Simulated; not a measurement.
All-electron atom: Hf XII in [Kr] 4d10 4f12 5s2 5p1 (the NIST ground configuration).

All-electron calculation, Dirac Kohn-Sham, BLYP, spin-unpolarised, spherical densities, point nucleus; open shells fill j = l - 1/2 first. Program: a radial shooting solver on a logarithmic mesh with Libxc functionals.

Energy parts (hartree):
part                       energy
total                 -15060.8532
kinetic                16856.2997
electron-nucleus      -37053.2128
Hartree                 5439.4250
exchange-correlation    -303.3652

Orbitals (lengths in bohr, moments of r in powers of bohr; r(max) is where P^2 peaks):
orbital  occ.  eigenvalue (hartree)      <r^2>   r(max)
1s1/2       2             -2404.024  0.0004949  0.01190
2s1/2       2             -417.1618   0.007580  0.06824
2p1/2       2             -398.7601   0.005431  0.05090
2p3/2       4             -354.9358   0.006637  0.05753
3s1/2       2             -100.8626    0.04965   0.1924
3p1/2       2             -92.70813    0.04568   0.1803
3p3/2       4             -83.31419    0.05235   0.1940
3d3/2       4             -69.51847    0.04077   0.1523
3d5/2       6             -67.46927    0.04260   0.1561
4s1/2       2             -26.23274     0.2457   0.4371
4p1/2       2             -22.88589     0.2539   0.4375
4p3/2       4             -20.71102     0.2891   0.4662
4d3/2       4             -15.19981     0.3148   0.4640
4d5/2       6             -14.79613     0.3275   0.4730
4f5/2       6              -7.90315     0.4251   0.4421
4f7/2       6              -7.82854     0.4341   0.4466
5s1/2       2              -9.01552      1.166   0.9635
5p1/2       1              -7.89739      1.315    1.014
5p3/2       0              -7.45507      1.464    1.075

The highest occupied level is 4f7/2 at -213.03 eV. The density falls to 0.001 e/bohr^3 at r = 2.18 bohr. For comparison, the ionisation energy in NIST's Atomic Spectra Database is 230 eV (theoretical). In exact Kohn-Sham theory the highest level is minus the ionisation energy, but local and semilocal functionals leave it too shallow, through self-interaction and a potential that decays too fast; potentials with the right tail come closer. Summed over all electrons, <r^2> = 15.06 bohr^2, which gives a Langevin (diamagnetic) susceptibility term of -11.9 x 10^-6 cm^3/mol.

Beside tabulated values, note that spin-unpolarised runs miss the spin-polarisation part of the exchange energy of open shells.

Cost: the calculation behind this needed 0.12 s of wall time on one thread (processor not recorded).
